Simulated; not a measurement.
Reactions of `O[SiH2][Al]([OH])[OH]`.

Computed with an electronic-structure code on PBE0-D4/def2-TZVP structures; ΔE is electronic, products minus reactants. CCSD(T)/CBS adds triple-zeta CCSD(T) − MP2 to the extrapolated MP2 energy (def2 sets, frozen cores). This one scheme is used for every species. Functionals use def2-TZVPP. B3LYP here is the variant with VWN-RPA as its local correlation; programs differ in this. One conformer a species, not always the lowest.

| reaction | HF/CBS(def2) (kJ/mol) | B3LYP-D4 (kJ/mol) | PBE0-D4 (kJ/mol) |
| --- | --- | --- | --- |
| `O[SiH2][Al]([OH])[OH]` + `O[SiH](Cl)Cl` → `O[SiH2]O[SiH](Cl)Cl` + `[OH][AlH][OH]` | -161 | -135 | -117 |
| `O[SiH2][Al]([OH])[OH]` + CH₃NH₂ → `C[NH][Al]([OH])[OH]` + `O[SiH3]` | -101 | -85 | -71 |
| `O[SiH2][Al]([OH])[OH]` + `N[Si](O)(O)O` → `O[SiH2]N[Si](O)(O)O` + `[OH][AlH][OH]` | -98 | -86 | -74 |
| `O[SiH2][Al]([OH])[OH]` + `O[Si](O)(O)S` → `O[SiH2]S[Si](O)(O)O` + `[OH][AlH][OH]` | -79 | -86 | -82 |
| `O[SiH2][Al]([OH])[OH]` + `N[SiH](O)F` → `O[SiH2]N[SiH](O)F` + `[OH][AlH][OH]` | -95 | -78 | -66 |
| `O[SiH2][Al]([OH])[OH]` + `C[SiH](O)F` → `C[SiH](F)O[SiH2]O` + `[OH][AlH][OH]` | -165 | -138 | -121 |
| `O[SiH2][Al]([OH])[OH]` + H–F → `[OH][Al]([OH])[F]` + `O[SiH3]` | -214 | -183 | -165 |
| `O[SiH2][Al]([OH])[OH]` + `CC(O)=S` → `CC(=S)O[SiH2]O` + `[OH][AlH][OH]` | -98 | -81 | -63 |
| `O[SiH2][Al]([OH])[OH]` + H₂ → `[OH][AlH][OH]` + `O[SiH3]` | -55 | -21 | -13 |

Problem. Give the CCSD(T)/CBS values in the same order. (Estimate.)

Solution. Computed: -136, -87, -88, -87, -81, -138, -182, -83, -23 kJ/mol.

Largest T1 diagnostic: 0.017, for `CC(O)=S`.

Wall times of runs on species here (2 to 14 atoms): PBE0-D4/def2-TZVPP single point (20 runs), 0.05 to 14 s each on 2 to 4 threads, plus one NVIDIA H100 GPU for 6 of the runs; PBE0-D4/def2-TZVP vibrational analysis (11 runs), 0.15 s to 3.1 min each on 2 to 4 threads. They ran on various AMD EPYC, Arm Neoverse and Intel Xeon processors (where recorded). Some hosts and some GPUs were shared, so the times are rough. The program was a development build.
